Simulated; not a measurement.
Ideal-gas functions of AlH5SeSi, SMILES `[AlH2][Se][SiH3]` at 400 K and 1 bar, from a frequency run at PBE0-D4/def2-TZVP.

Molar mass 139.07 g/mol, point group Cs (symmetry number 1), electronic degeneracy 1, moments of inertia 93.525, 186.529, 274.157 u Å². Harmonic wavenumbers (cm⁻¹, unscaled): 64, 102, 184, 389, 395, 459, 571, 601, 611, 759, 914, 939, 943, 1932, 1956, 2229, 2239, 2244.

Use S(trans) = R[1.5 ln M + 2.5 ln T − 1.1517]; rotational temperatures θ = 24.2544 K / I; S(rot) = R[ln(√π/σ · √(T³/θAθBθC)) + 1.5]; for each mode x = 1.438777 ν̃/T, S = R[x/(eˣ − 1) − ln(1 − e⁻ˣ)] and H = RT x/(eˣ − 1); 1 cm⁻¹ = 0.0119627 kJ/mol; R = 8.31446 J/(mol·K).

Q: By hand: the entropy, in J/(mol·K).

A: Translation 176.5. Rotation: θ = 0.2593, 0.13, 0.0885 K, giving 116.1. Vibration, mode by mode: 20.54, 16.70, 11.90, 6.17, 6.06, 5.03, 3.65, 3.36, 3.26, 2.14, 1.38, 1.28, 1.27, 0.06, 0.06, 0.02, 0.02, 0.02, in all 82.9. Electronic 0.0. Sum 375.5 J/(mol·K).

Q: By hand: H − E and G − E in kJ/mol, counted from the electronic energy.

A: Zero-point energy ½ × 17531 × 0.0119627 = 104.9; thermal vibration 17.2; translation, rotation and pV give 4 RT = 13.3. H − E = 135.4 kJ/mol, and G − E = 135.4 − 400 × 375.5/1000 = -14.8 kJ/mol.

Vibration gives 22 % of the entropy, 37.2 J/(mol·K) of it from the modes under 150 cm⁻¹: soft modes count most, and the harmonic formula is weakest for them.

Wall-clock times of runs on this molecule (8 atoms): PBE0-D4/def2-TZVP relaxation, 77 s; PBE0-D4/def2-TZVP vibrational analysis, 2.5 min. They ran on 2 threads of Arm Neoverse V1. The hosts were shared with other jobs. The program was a development build.
